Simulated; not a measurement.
Values are calculated unless marked as measured or tabulated.
Species: Es2+. Configuration: [Rn] 5f11. Code: a radial shooting solver on a logarithmic mesh with Libxc functionals. Model: Dirac Kohn-Sham, PBE, spin-unpolarised, spherical densities, point nucleus; open shells are shared between the two j in proportion to 2j + 1; speed of light set to 274.072 atomic units (2 times the physical value, a model run).

Radial electron density D(r) = 4 pi r^2 rho(r):

| r (bohr) | D(r) (e/bohr) |
|---|---|
| 0.002575 | 44.21 |
| 0.002973 | 53.45 |
| 0.003461 | 64.45 |
| 0.003998 | 75.85 |
| 0.004654 | 88.54 |
| 0.005375 | 100.6 |
| 0.006257 | 112.6 |
| 0.007226 | 122.3 |
| 0.008345 | 129.5 |
| 0.009715 | 133.7 |
| 0.01122 | 134.1 |
| 0.01306 | 131.5 |
| 0.01508 | 127.5 |
| 0.01756 | 124.2 |
| 0.02028 | 124.9 |
| 0.02361 | 131.9 |
| 0.02727 | 145.0 |
| 0.03149 | 161.9 |
| 0.03666 | 178.8 |
| 0.04234 | 188.0 |
| 0.04929 | 186.7 |
| 0.05692 | 176.5 |
| 0.06627 | 164.5 |
| 0.07653 | 160.9 |
| 0.08909 | 169.5 |
| 0.1029 | 182.4 |
| 0.1188 | 186.3 |
| 0.1383 | 171.6 |
| 0.1598 | 146.3 |
| 0.186 | 127.4 |
| 0.2148 | 128.5 |
| 0.2501 | 140.0 |
| 0.2888 | 139.2 |
| 0.3362 | 114.5 |
| 0.3883 | 80.45 |
| 0.4484 | 55.93 |
| 0.522 | 48.63 |
| 0.6029 | 50.40 |
| 0.7018 | 48.42 |
| 0.8105 | 39.90 |
| 0.9436 | 28.88 |
| 1.09 | 20.90 |
| 1.269 | 15.64 |
| 1.465 | 12.06 |
| 1.692 | 8.749 |
| 1.97 | 5.480 |
| 2.275 | 3.016 |
| 2.648 | 1.341 |
| 3.058 | 0.5180 |
| 3.561 | 0.1531 |
| 4.112 | 0.03807 |
| 4.787 | 0.006591 |
| 5.529 | 0.0009298 |

D(r) has 5 maxima, at r = 0.0106, 0.0448, 0.115, 0.269, 0.627 bohr, and minima at 0.0186, 0.0747, 0.198, 0.522 bohr, inside which lie 1.93, 11.31, 31.07, 62.25 electrons.

Time and hardware: the calculation behind this took 0.25 s of wall time on one thread (processor not recorded).
